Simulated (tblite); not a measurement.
C₃H₁₃AlBNO₂.
Atom-mapped SMILES: `[CH3:1][N+:2]([CH3:3])([AlH3-:4])[CH2:5][B:6]([OH:7])[OH:8]` (hydrogens: H9, H10, H11 on C1; H12, H13, H14 on C3; H15, H16, H17 on Al4; H18, H19 on C5; H20 on O7; H21 on O8)

Computed with GFN2-xTB (tblite), gas phase: L-BFGS steps from a force-field or distance-geometry start until the largest atomic force falls under 0.01 eV/Å.

Step 42: E = -721.9716 eV
```
atom  x, y, z in Å  |  force x, y, z in eV/Å
C1     -1.2692    0.9035    1.3637   -0.037   0.008   0.028
N2     -0.4802    0.3666    0.2694    0.037   0.084  -0.024
C3     -1.0946    0.6571   -1.0140    0.010  -0.017  -0.048
Al4    -0.6626   -1.7833    0.3280    0.087   0.027   0.117
C5      0.8773    0.9281    0.2924    0.052   0.013  -0.001
B6      1.8464   -0.2051   -0.2909    0.098   0.033   0.013
O7      1.6680   -1.3594    0.3638    0.011  -0.145  -0.031
O8      2.7251   -0.1078   -1.3048    0.081   0.007   0.004
H9     -1.3216    1.9951    1.3358   -0.045   0.074  -0.042
H10    -0.8183    0.5865    2.3003    0.024  -0.026   0.084
H11    -2.2688    0.4813    1.3215   -0.101  -0.039  -0.038
H12    -0.5565    0.1043   -1.7831    0.046  -0.014  -0.070
H13    -2.1206    0.2968   -1.0081   -0.029  -0.003   0.002
H14    -1.0730    1.7258   -1.2526   -0.055   0.032   0.037
H15    -0.0602   -2.3271   -1.0362   -0.076  -0.061  -0.014
H16    -0.1984   -2.1544    1.7849   -0.047  -0.033  -0.045
H17    -2.2264   -1.6762    0.1739    0.009   0.045   0.072
H18     0.9147    1.9078   -0.2095   -0.083  -0.084   0.038
H19     1.1519    1.0953    1.3377    0.038  -0.014  -0.040
H20     2.1612   -2.1424    0.1054   -0.036   0.122  -0.062
H21     2.7970    0.7246   -1.7686    0.017  -0.009   0.022
```

Step 43: E = -721.9757 eV
```
atom  x, y, z in Å  |  force x, y, z in eV/Å
C1     -1.2702    0.9060    1.3605   -0.031  -0.010   0.036
N2     -0.4760    0.3701    0.2698   -0.015  -0.007  -0.032
C3     -1.0927    0.6543   -1.0135    0.012   0.025  -0.071
Al4    -0.6585   -1.7823    0.3270    0.051   0.008   0.165
C5      0.8804    0.9320    0.2951    0.001  -0.009  -0.004
B6      1.8432   -0.2029   -0.2905    0.141  -0.037   0.043
O7      1.6603   -1.3636    0.3548   -0.049  -0.004  -0.004
O8      2.7275   -0.1110   -1.2989    0.082  -0.008  -0.004
H9     -1.3255    1.9979    1.3321   -0.049   0.052  -0.039
H10    -0.8203    0.5878    2.2970    0.025  -0.009   0.099
H11    -2.2676    0.4777    1.3164   -0.091  -0.019  -0.042
H12    -0.5571    0.1133   -1.7929    0.068  -0.041  -0.019
H13    -2.1173    0.2904   -1.0073   -0.028  -0.017   0.012
H14    -1.0775    1.7230   -1.2453   -0.067   0.099   0.006
H15    -0.0686   -2.3399   -1.0326   -0.065  -0.060  -0.048
H16    -0.1908   -2.1550    1.7823   -0.052  -0.029  -0.035
H17    -2.2255   -1.6731    0.1849    0.028   0.050   0.065
H18     0.9135    1.9121   -0.2017   -0.058  -0.035  -0.017
H19     1.1519    1.1006    1.3399    0.055  -0.035  -0.006
H20     2.1592   -2.1398    0.0954    0.005   0.036  -0.090
H21     2.8027    0.7194   -1.7633    0.037   0.048  -0.014
```

Step 44: E = -721.9797 eV
```
atom  x, y, z in Å  |  force x, y, z in eV/Å
C1     -1.2725    0.9086    1.3593   -0.015  -0.028   0.019
N2     -0.4721    0.3749    0.2702   -0.063  -0.095  -0.029
C3     -1.0900    0.6525   -1.0147   -0.013   0.056  -0.073
Al4    -0.6510   -1.7806    0.3296   -0.006  -0.010   0.155
C5      0.8843    0.9365    0.2977   -0.051  -0.026  -0.002
B6      1.8434   -0.2002   -0.2907    0.138  -0.065   0.045
O7      1.6524   -1.3640    0.3482   -0.019  -0.059  -0.034
O8      2.7282   -0.1159   -1.2988    0.087   0.075  -0.031
H9     -1.3308    2.0018    1.3301   -0.050   0.001  -0.029
H10    -0.8228    0.5883    2.2966    0.003   0.020   0.070
H11    -2.2689    0.4743    1.3112   -0.040   0.014  -0.038
H12    -0.5506    0.1233   -1.8019    0.055  -0.029   0.053
H13    -2.1135    0.2795   -1.0096    0.039  -0.007   0.016
H14    -1.0863    1.7232   -1.2378   -0.071   0.101  -0.022
H15    -0.0747   -2.3566   -1.0274   -0.054  -0.051  -0.055
H16    -0.1852   -2.1534    1.7823   -0.042  -0.033  -0.002
H17    -2.2213   -1.6718    0.1939    0.052   0.057   0.063
H18     0.9101    1.9174   -0.1940   -0.016   0.009  -0.061
H19     1.1546    1.1046    1.3423    0.059  -0.046   0.016
H20     2.1456   -2.1436    0.0804   -0.036   0.113  -0.058
H21     2.8120    0.7179   -1.7578    0.042   0.003  -0.003
```

Step 45: E = -721.9841 eV
```
atom  x, y, z in Å  |  force x, y, z in eV/Å
C1     -1.2750    0.9107    1.3581   -0.001  -0.038  -0.004
N2     -0.4700    0.3773    0.2696   -0.080  -0.128  -0.012
C3     -1.0887    0.6517   -1.0172   -0.016   0.078  -0.031
Al4    -0.6461   -1.7802    0.3347   -0.052  -0.024   0.074
C5      0.8871    0.9388    0.2993   -0.075  -0.048  -0.007
B6      1.8474   -0.1992   -0.2889    0.093  -0.059   0.024
O7      1.6473   -1.3668    0.3419   -0.036   0.022  -0.035
O8      2.7337   -0.1182   -1.2967    0.065   0.040   0.026
H9     -1.3372    2.0057    1.3268   -0.039  -0.070  -0.019
H10    -0.8249    0.5898    2.2972   -0.031   0.051   0.015
H11    -2.2710    0.4716    1.3056    0.015   0.042  -0.023
H12    -0.5484    0.1303   -1.8104    0.047  -0.013   0.106
H13    -2.1110    0.2733   -1.0100    0.065  -0.011   0.008
H14    -1.0939    1.7244   -1.2318   -0.067   0.094  -0.048
H15    -0.0844   -2.3706   -1.0260   -0.048  -0.030  -0.029
H16    -0.1805   -2.1553    1.7800   -0.021  -0.044   0.060
H17    -2.2189   -1.6676    0.2065    0.067   0.058   0.063
H18     0.9064    1.9206   -0.1886    0.021   0.029  -0.090
H19     1.1580    1.1070    1.3437    0.047  -0.056   0.026
H20     2.1411   -2.1419    0.0672   -0.011   0.047  -0.064
H21     2.8202    0.7156   -1.7520    0.057   0.059  -0.040
```

Task: Estimate the geometry and energy of step 46. (The exact step hangs on the optimiser's Hessian estimate; all steps are aligned on step 45, rigid shifts and turns removed.)

Result: E = -721.9885 eV, largest force 0.155 eV/Å
```
atom  x, y, z in Å  |  force x, y, z in eV/Å
C1     -1.2775    0.9119    1.3572    0.011  -0.044  -0.036
N2     -0.4687    0.3781    0.2689   -0.058  -0.087  -0.002
C3     -1.0864    0.6529   -1.0202   -0.024   0.082   0.018
Al4    -0.6400   -1.7809    0.3416   -0.082  -0.044  -0.020
C5      0.8890    0.9413    0.3018   -0.062  -0.049  -0.015
B6      1.8525   -0.1973   -0.2876   -0.001  -0.043   0.008
O7      1.6369   -1.3680    0.3338   -0.021   0.075  -0.052
O8      2.7379   -0.1214   -1.2968    0.064   0.099   0.039
H9     -1.3443    2.0082    1.3226   -0.022  -0.124  -0.009
H10    -0.8271    0.5921    2.2986   -0.064   0.073  -0.040
H11    -2.2729    0.4696    1.2992    0.051   0.055   0.000
H12    -0.5399    0.1396   -1.8165    0.021   0.026   0.151
H13    -2.1053    0.2634   -1.0115    0.085  -0.011  -0.013
H14    -1.1068    1.7289   -1.2259   -0.043   0.034  -0.056
H15    -0.0932   -2.3898   -1.0240   -0.051  -0.005   0.014
H16    -0.1739   -2.1551    1.7814   -0.005  -0.056   0.114
H17    -2.2140   -1.6643    0.2191    0.073   0.059   0.064
H18     0.9039    1.9252   -0.1832    0.040   0.009  -0.090
H19     1.1616    1.1082    1.3467    0.023  -0.062   0.009
H20     2.1272   -2.1413    0.0509    0.007  -0.004  -0.060
H21     2.8322    0.7156   -1.7469    0.058   0.018  -0.024
```

The energy changes by -0.0045 eV. The first-order estimate −F·Δx gives -0.0062 eV and the mean of the old and new forces, exact on a quadratic surface, -0.0045 eV. The step makes an angle of 72° with the force vector and moves no atom by more than 0.021 Å.

What follows is the cost of the whole relaxation. Hardware: one thread of an Arm Neoverse V1, on a shared host. Cost: 1.4 s wall.
